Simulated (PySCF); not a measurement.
# Static response to an electric field

Species: (NaCCH)2 ring, C₄H₂Na₂.
Structure used (PBE0-D3(BJ)/def2-SVP), in Å, numbered top down from 1:
```
atom  x, y, z in Å
Na1    0.779   -1.040   -0.800
C2     1.585    0.526    0.796
C3     1.837    1.374    1.664
Na4   -0.759    1.111    0.718
C5    -1.571   -0.478   -0.852
C6    -1.845   -1.401   -1.633
H7     2.153    2.080    2.416
H8    -2.178   -2.172   -2.309
```

Level: CAM-B3LYP/def2-SVPD (PySCF), static field, nuclei fixed, core orbitals frozen in the response. The polarisability tensor in these axes (au):

```
x   63.15  4.12  6.21
y    4.12 69.96 16.57
z    6.21 16.57 67.78
```

**Question.** Diagonalise the tensor; give its mean and Δα, where Δα² is half the sum of the squared differences of the eigenvalues.

**Answer.** Principal values 51.96, 61.30 and 87.63 au; mean 66.96 au = 9.92 Å³ = 11.04 × 10⁻⁴⁰ C²·m²/J; Δα = 32.04 au (48 % of the mean).

**Question.** What is the dipole moment?

**Answer.** 0.04 D at this geometry.

**Question.** Refractivity n − 1 of an ideal gas of it at 500 K and 1 atm, from the electronic α?

**Answer.** N = p/kT = 1.4678 × 10¹⁹ cm⁻³, so n − 1 = 2π × N × 9.92 × 10⁻²⁴ cm³ = 915 × 10⁻⁶ at long wavelengths, for an ideal gas.

**Question.** Form Σ f/ω² (atomic units) for the 10 lowest TDDFT singlets, given as eV and f, and set it beside the mean polarisability, which is this sum over all singlets: 5.44, 0.0001; 5.49, 0.0465; 5.75, 0.0000; 5.87, 0.1148; 5.87, 0.0013; 5.93, 0.0000; 6.14, 0.0001; 6.15, 0.0199; 6.22, 0.0972; 6.24, 0.0027.

**Answer.** They add up to 5.95 au, 8.9 % of the 66.96 au; the largest single term is 2.47 au, from the state at 5.87 eV. Terms in order: 0.00, 1.14, 0.00, 2.47, 0.03, 0.00, 0.00, 0.39, 1.86, 0.05 au. Higher excitations give the rest. The strengths listed sum to 0.282.

**Question.** Estimate the molar refractivity from the static electronic polarisability.

**Answer.** Lorentz–Lorenz: R = (4π/3)N_A α = 2.5225 cm³/(mol·Å³) × 9.92 Å³ = 25.0 cm³/mol, in the limit of long wavelengths.

**Question.** Give the principal axes and the span of the nuclei along them.

**Answer.** Largest value along (0.28, 0.69, 0.67), where the nuclei span 7.31 Å; middle along (0.94, -0.33, -0.06), 2.54 Å; least along (-0.18, -0.64, 0.74), 0.14 Å. The response follows the extents in order.

Isolated species at its PBE0-D3(BJ)/def2-SVP geometry (one conformer only).

The run behind these numbers computed excited states as well. On Arm Neoverse V2, one thread, no GPU, on a shared host, this took 15 s of wall time.
